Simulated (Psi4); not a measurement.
F$_{5}$V, charge -1, doublet, at a GFN2-xTB geometry (such geometries of metal compounds can be far from the true shape) (the multiplicity is a formal guess) (a gas-phase anion, which may not be bound at this level).

Psi4 was given this input:
```
memory 2 GB

molecule mol {
-1 2
V    -0.044001    0.016631    0.057167
F     1.150695   -0.707214    1.225068
F    -1.273355    0.753575   -1.065708
F     0.308927    1.530622    0.649151
F     1.021446   -0.386073   -1.327064
F    -1.095265   -1.233412    0.372460
}

set {
  basis 6-31g*
  reference uks
}

energy('pbe')
print_variables()
```

### Question
Predict the <S^2> from Psi4 with PBE/6-31G*.

### Answer
0.753

### Question
Give the number of basis functions at the level PBE/6-31G*.

### Answer
114

### Question
What total energy does PBE/6-31G* give?

### Answer
-1442.7693 Eh

### Question
What nuclear repulsion energy does PBE/6-31G* give?

### Answer
471.8179 Eh

A gas-phase anion may not be bound at this level; its values then depend on the basis.

These values belong to the state on which the SCF converged, which isn't shown to be the lowest.
